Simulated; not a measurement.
The numbers below are computed, except where a source is named.
Coulomb parameter of the 5f shell of the berkelium ion Bk3+ in the model configuration [Rn] 5f6.5 6d1.5, as a second difference U = [E(n + 0.25) + E(n - 0.25) - 2 E(n)] / (0.25)^2 with all orbitals relaxed. "Bare": the charge of the atom changes with n. "Screened": the 6d shell takes up the change at fixed total charge, which measures U(5f,5f) + U(6d,6d) - 2 U(5f,6d). Level of theory: Dirac Kohn-Sham, PBEsol, spin-unpolarised, spherical densities, point nucleus; open shells are shared between the two j in proportion to 2j + 1 (a radial shooting solver on a logarithmic mesh with Libxc functionals).

case                 configuration  E - E(n) (eV)
start             [Rn] 5f6.5 6d1.5          0.000
bare +0.25       [Rn] 5f6.75 6d1.5         -9.049
bare -0.25       [Rn] 5f6.25 6d1.5         10.015
screened +0.25  [Rn] 5f6.75 6d1.25         -3.049
screened -0.25  [Rn] 5f6.25 6d1.75          3.233

U(bare) = 15.456 eV, U(screened by 6d) = 2.949 eV.

Time and hardware: 5 timed runs behind this took 0.22 s of wall time each, on one thread (processor not recorded).
